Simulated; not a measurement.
Gas-phase electronic energies from the program, PBE0-D4/def2-TZVP geometries. CCSD(T)/CBS adds triple-zeta CCSD(T) − MP2 to the extrapolated MP2 energy (def2 sets, frozen cores). This one scheme is used for every species. DFT in def2-TZVPP. Elements past krypton have def2 core potentials. For Te outer-core shells are correlated without core-valence functions, which leaves a few kJ/mol of doubt a bond. One conformer a species, not always the lowest.

Consider the substitution at a C–C bond: `FCC(F)(F)F` + `OB(O)[TeH]` → `OB(O)[Te]C(F)(F)F` + fluoromethane.

| level | ΔE (kJ/mol) |
| --- | --- |
| B2PLYP | 21.6 |
| HF/CBS(def2) | 47.5 |

Task: What does CCSD(T)/CBS give? (Best estimate.)

Result: The calculation gave: +21.4 kJ/mol. The listed levels differ from it by 0.2, 26.1 kJ/mol.

Largest T1 diagnostic among the species: 0.013.

In def2-TZVPP, CCSD(T) changes the Hartree–Fock value by −20.7 kJ/mol (the triples alone add −4.7 kJ/mol) and MP2 changes it by −24.2 kJ/mol. The D4 term adds −6.7 kJ/mol with B3LYP and −3.8 kJ/mol with PBE0; it sums over pairs of atoms, weighted by their polarisabilities, and B3LYP, whose exchange is more repulsive, gets the larger term.

B3LYP here is the variant with VWN-RPA as its local correlation; programs differ in this.

CCSD(T)/CBS has its own doubt, a few kJ/mol and more with outer-core shells, so smaller differences from it don't rank the levels.

Wall-clock times of runs on species here (5 to 10 atoms): PBE0-D4/def2-TZVPP single point (4 runs), 0.55 to 2.5 s each on 2 to 4 threads, plus one NVIDIA H100 GPU for one of the runs; PBE0-D4/def2-TZVP vibrational analysis (3 runs), 7.5 to 92 s each on 2 to 4 threads. The processor was AMD EPYC 7R13 (where recorded). Some hosts and some GPUs were shared, and the program was a development build.
